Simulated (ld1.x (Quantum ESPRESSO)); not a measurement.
## Building the ultrasoft potential for carbon (C) (PBE, scalar-relativistic).

C, ultrasoft, made with ld1.x (Quantum ESPRESSO) 7.5 (PBE, scalar-relativistic). Core [He], reference 2s2 2p2. Waves: 2s (bound): rcut 0.80, rcutus 1.10 bohr; 2s channel at 1.65 Ry: rcut 0.80, rcutus 1.10 bohr; 2p (bound): rcut 2.50, rcutus 3.10 bohr; 2p channel at 2.55 Ry: rcut 2.50, rcutus 3.10 bohr. Local part: all-electron potential smoothed inside 1.60 bohr (lloc = -1). Core correction: none. Augmentation charge: PSQ, inside the norm-conserving radii.

All-electron outer shells of the reference configuration (PBE, scalar-relativistic, ld1.x):

```csv
shell,level (eV),outermost node (bohr),outermost maximum (bohr)
1s,-273.38,–,0.17
2s,-13.75,0.38,1.22
2p,-5.29,–,1.20
```

Results:

* Cutoffs needed: 21 Ry and 35 Ry (the cutoffs (Ry, on a coarse ladder) from which the occupation-weighted sum of valence levels, in a spherical-Bessel basis at the reference potential, stays within 10 and 1 mRy of its value at 400 Ry)
* Ghost test: no extra level below or beside the all-electron valence levels (s, p, d, f tested) (spherical-Bessel basis up to 400 Ry, 20 bohr box)
* Largest excitation error: +662 meV (all-electron minus pseudo) for 2s1 2p0, out of 7 test configurations
* Lowest eigenvalue of the overlap operator: 0.44 (s channel)
* Density cutoff estimated by the generator: 270 Ry

Generation and tests took about 2.2 s on one core of a shared server CPU.
